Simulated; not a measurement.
One change: `CCC[SiH2]S` becomes `CCCC`.

PBE0-D4/def2-TZVP geometries, multiplicity 1. Each molecule was computed in one conformer, which needn't be the lowest.

```
                                          property  `CCC[SiH2]S`
size of the dipole moment (ωB97M-V/def2-TZVPP) / D          1.74
               HOMO–LUMO gap (PBE/def2-TZVPP) / eV          5.57
             HOMO energy (ωB97M-V/def2-TZVPP) / eV         -9.47
                 HOMO energy (PBE/def2-TZVPP) / eV         -6.06
                HOMO energy (PBE0/def2-TZVPP) / eV         -7.28
                 LUMO energy (PBE/def2-TZVPP) / eV         -0.49
```

Q: What does the change do to each property? (An estimate is asked.)

A: the program gave:
```
                                          property  `CCCC`  shift
size of the dipole moment (ωB97M-V/def2-TZVPP) / D    0.00  -1.74
               HOMO–LUMO gap (PBE/def2-TZVPP) / eV    8.07   2.50
             HOMO energy (ωB97M-V/def2-TZVPP) / eV  -11.31  -1.84
                 HOMO energy (PBE/def2-TZVPP) / eV   -7.56  -1.50
                HOMO energy (PBE0/def2-TZVPP) / eV   -8.96  -1.68
                 LUMO energy (PBE/def2-TZVPP) / eV    0.50   0.99
```

With PBE0 the HOMO falls by 1.68 eV and the LUMO rises by 0.90 eV, so the gap widens by about 2.58 eV. PBE moves the HOMO by -1.50 eV and ωB97M-V by -1.84 eV.

Positive LUMOs are unbound, so they and the gaps depend on the basis.

Wall times of runs on species here (14 to 15 atoms): PBE0-D4/def2-TZVPP single point (2 runs), 2 to 3 s each on 2 threads, plus one NVIDIA H100 GPU for one of the runs; PBE0-D4/def2-TZVP vibrational analysis, 3.1 min on 2 threads. The processor was AMD EPYC 7R13 (where recorded). Some hosts and some GPUs were shared, and the program was a development build.
